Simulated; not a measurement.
Geometry optimisation, RKS PBE/def2-SVP.

Input:

```yaml
crystal:
  periodic: [false, false, false]
  atoms:
    - { symbol: W, position_ang: [0.0, 0.0, 0.0] }
    - { symbol: H, position_ang: [0.0, 0.0, 2.07] }
    - { symbol: F, position_ang: [1.85, 0.0, 0.0] }
    - { symbol: Cl, position_ang: [0.0, 2.39, 0.0] }
    - { symbol: Cl, position_ang: [-2.39, 0.0, 0.0] }
    - { symbol: Cl, position_ang: [0.0, -2.39, 0.0] }
    - { symbol: Cl, position_ang: [0.0, 0.0, -2.39] }
    - { symbol: O, position_ang: [-1.5969, 1.4031, 0.7063] }
    - { symbol: Al, position_ang: [-3.2928, 1.3747, 0.1664] }
    - { symbol: H, position_ang: [-3.8762, 0.0932, -0.505] }
    - { symbol: H, position_ang: [-4.1956, 2.6314, 0.3647] }
    - { symbol: H, position_ang: [-0.7937, 0.6974, 1.9256] }
basis:
  gaussian: { orbitals: def2-SVP }
hamiltonian:
  xc: pbe
relax:
  f_tol: 0.15
  max_steps: 25
  restrain:
    - { distance: [0, 7], at: 1.94, k: 30.0 }
    - { distance: [11, 1], at: 0.66, k: 30.0 }
    - { distance: [0, 1], at: 2.92, k: 30.0 }
    - { distance: [11, 7], at: 2.21, k: 30.0 }
```

Command:

```bash
$ dft run input.yaml --threads 4 --pin off --max-ram 5120MiB --backend cpu --events-out ev --progress --plain --runs-dir out
```

Question: Where does it end, and by what steps?

Answer: The run ended unconverged. The restraints hold the end off the free minimum; the threshold counts their pulls, which the force column leaves out. Restrained pairs: W1–O8 (2.24 → 1.87 Å), H2–H12 (1.07 → 0.72 Å), W1–H2 (2.07 → 2.94 Å), O8–H12 (1.62 → 2.22 Å). After 24 steps the energy has fallen by 17.008 eV (the restraints' own energy left out); H11 moved furthest, 2.14 Å. The start is strongly strained (largest force component 26 eV/Å), so its close contacts needn't be bonds.

```json
{"step": "0", "energy less start (eV)": "0.0000", "largest force component (eV/Å)": "26.350", "accepted": "yes"}
{"step": "1", "energy less start (eV)": "-5.0639", "largest force component (eV/Å)": "17.080", "accepted": "yes"}
{"step": "2", "energy less start (eV)": "-8.4039", "largest force component (eV/Å)": "10.002", "accepted": "yes"}
{"step": "3", "energy less start (eV)": "-10.6571", "largest force component (eV/Å)": "5.403", "accepted": "yes"}
{"step": "4", "energy less start (eV)": "-12.4619", "largest force component (eV/Å)": "3.014", "accepted": "yes"}
{"step": "5", "energy less start (eV)": "-13.5788", "largest force component (eV/Å)": "1.587", "accepted": "yes"}
{"step": "6", "energy less start (eV)": "-14.2903", "largest force component (eV/Å)": "0.891", "accepted": "yes"}
{"step": "7", "energy less start (eV)": "-14.5961", "largest force component (eV/Å)": "1.201", "accepted": "yes"}
{"step": "8", "energy less start (eV)": "-14.8633", "largest force component (eV/Å)": "1.176", "accepted": "yes"}
{"step": "9", "energy less start (eV)": "-15.1278", "largest force component (eV/Å)": "1.399", "accepted": "yes"}
{"step": "10", "energy less start (eV)": "-15.4483", "largest force component (eV/Å)": "1.356", "accepted": "yes"}
{"step": "11", "energy less start (eV)": "-15.7571", "largest force component (eV/Å)": "1.370", "accepted": "yes"}
{"step": "12", "energy less start (eV)": "-16.0230", "largest force component (eV/Å)": "1.341", "accepted": "yes"}
{"step": "13", "energy less start (eV)": "-16.2532", "largest force component (eV/Å)": "1.479", "accepted": "yes"}
{"step": "14", "energy less start (eV)": "-16.4432", "largest force component (eV/Å)": "1.878", "accepted": "yes"}
{"step": "15", "energy less start (eV)": "-16.6123", "largest force component (eV/Å)": "1.463", "accepted": "yes"}
{"step": "16", "energy less start (eV)": "-16.7330", "largest force component (eV/Å)": "1.524", "accepted": "yes"}
{"step": "17", "energy less start (eV)": "-16.8522", "largest force component (eV/Å)": "1.353", "accepted": "yes"}
{"step": "18", "energy less start (eV)": "-16.9135", "largest force component (eV/Å)": "1.432", "accepted": "yes"}
{"step": "19", "energy less start (eV)": "-16.9138", "largest force component (eV/Å)": "1.398", "accepted": "yes"}
{"step": "20", "energy less start (eV)": "-16.9542", "largest force component (eV/Å)": "1.448", "accepted": "yes"}
{"step": "21", "energy less start (eV)": "-16.9801", "largest force component (eV/Å)": "1.439", "accepted": "yes"}
{"step": "22", "energy less start (eV)": "-17.0001", "largest force component (eV/Å)": "1.476", "accepted": "yes"}
{"step": "23", "energy less start (eV)": "-17.0027", "largest force component (eV/Å)": "1.469", "accepted": "yes"}
{"step": "24", "energy less start (eV)": "-17.0082", "largest force component (eV/Å)": "1.424", "accepted": "yes"}
```

```xyz
12
Properties=species:S:1:pos:R:3
W -0.147 0.182 -0.430
H -0.497 1.274 2.275
F 0.469 -0.211 1.311
Cl 1.654 1.527 -0.743
Cl -2.204 -1.265 0.148
Cl 0.723 -1.897 -0.990
Cl -0.824 0.372 -2.633
O -1.445 1.411 0.118
Al -3.234 0.832 0.308
H -4.006 1.102 -1.059
H -3.796 1.072 1.775
H -0.988 1.801 2.258
```

The run took 91 s on 4 threads of AMD EPYC 7B13 (Zen 3), on a shared host, peak memory 0.35 GiB.
